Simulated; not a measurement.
Reactions of H6N2Si, SMILES `NN[SiH3]`.

Calculated with an electronic-structure code (gas phase, PBE0-D4/def2-TZVP geometries, no zero-point term in ΔE). CCSD(T)/CBS adds triple-zeta CCSD(T) − MP2 to the extrapolated MP2 energy (def2 sets, frozen cores). This one scheme is used for every species. Functionals use def2-TZVPP. For Br outer-core shells are correlated without core-valence functions, which leaves a few kJ/mol of doubt a bond. Scalar relativity is left out up to krypton. Each species was taken in one conformer, which may not be the lowest.

| reaction | CCSD(T)/CBS(def2) (kJ/mol) |
| --- | --- |
| `NN[SiH3]` + `[NH2][Al]([NH2])[OH]` → `[NH2][Al]([NH2])[O][SiH3]` + `NN` | -74 |
| `NN[SiH3]` + `[NH2][Al]([OH])[F]` → `[NH2][Al]([F])[O][SiH3]` + `NN` | ? |
| `NN[SiH3]` + `CNCS` → `CNCS[SiH3]` + `NN` | -28 |
| `NN[SiH3]` + `CB(C)N` → `CB(C)N[SiH3]` + `NN` | -1 |
| `NN[SiH3]` + `O[SiH](S)Cl` → `[SiH3]O[SiH](S)Cl` + `NN` | ? |
| `NN[SiH3]` + `C=C(N)Br` → `C=C(Br)N[SiH3]` + `NN` | -12 |

(1) Fill in the missing values. (Best estimate.)

Largest T1 diagnostic: 0.012, for `[NH2][Al]([OH])[F]`.

Answers

(1) The program gave: `NN[SiH3]` + `[NH2][Al]([OH])[F]` → `[NH2][Al]([F])[O][SiH3]` + `NN`: -73.3 kJ/mol; `NN[SiH3]` + `O[SiH](S)Cl` → `[SiH3]O[SiH](S)Cl` + `NN`: -63.7 kJ/mol.

Wall times of runs on species here (6 to 15 atoms): PBE0-D4/def2-TZVPP single point (14 runs), 0.75 to 5.5 s each; PBE0-D4/def2-TZVP vibrational analysis (11 runs), 9 s to 4.8 min each. They ran on 2 to 4 threads of various AMD EPYC, Arm Neoverse and Intel Xeon processors (where recorded). Some hosts were shared, so the times are rough. The program was a development build.
